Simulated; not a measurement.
Consider the cleavage of the Ge–P bond: `[CH3][GeH]([SiH3])[PH2]` + CH₃OH → `C[O][GeH]([CH3])[SiH3]` + PH₃.

Calculated with an electronic-structure code (gas phase, PBE0-D4/def2-TZVP geometries, no zero-point term in ΔE). CCSD(T)/CBS adds triple-zeta CCSD(T) − MP2 to the extrapolated MP2 energy (def2 sets, frozen cores). This one scheme is used for every species. Functionals use def2-TZVPP. B3LYP here is the variant with VWN-RPA as its local correlation; programs differ in this. For Ge outer-core shells are correlated without core-valence functions, which leaves a few kJ/mol of doubt a bond. Scalar relativity is left out up to krypton. Each species was taken in one conformer, which may not be the lowest.

Task: Is it downhill or uphill in electronic energy at CCSD(T)/CBS, and by how much? (Best estimate.)

Result: the program gave: Nearly level: ΔE = +0.6 kcal/mol.

Task: What do these levels give: ωB97X-V, ωB97M-V, B3LYP, HF/def2-TZVPP, MP2/def2-TZVPP, SCS-MP2/def2-TZVPP, CCSD(T)/def2-TZVPP, HF/def2-QZVPP, MP2/def2-QZVPP, SCS-MP2/def2-QZVPP, HF/CBS(def2), CCSD/CBS(def2)? (Estimate.)

Result: the program gave: ωB97X-V -0.9, ωB97M-V -0.1, B3LYP -0.5, HF/def2-TZVPP -2.9, MP2/def2-TZVPP 0.3, SCS-MP2/def2-TZVPP -1.2, CCSD(T)/def2-TZVPP -0.4, HF/def2-QZVPP -3.2, MP2/def2-QZVPP 0.8, SCS-MP2/def2-QZVPP -0.7, HF/CBS(def2) -3.2, CCSD/CBS(def2) 0.3 kcal/mol.

Largest T1 diagnostic among the species: 0.013.

In def2-TZVPP, CCSD(T) changes the Hartree–Fock value by +2.5 kcal/mol (the triples alone add +0.3 kcal/mol) and MP2 changes it by +3.2 kcal/mol.

Wall-clock times of runs on species here (4 to 15 atoms): PBE0-D4/def2-TZVPP single point (4 runs), 0.65 to 13 s each on 2 to 4 threads; CCSD(T)/def2-QZVPP single point (2 runs), 10 to 87 s each on 2 threads. The processor was Arm Neoverse V2 (where recorded). Some hosts were shared, so the times are rough. The program was a development build.
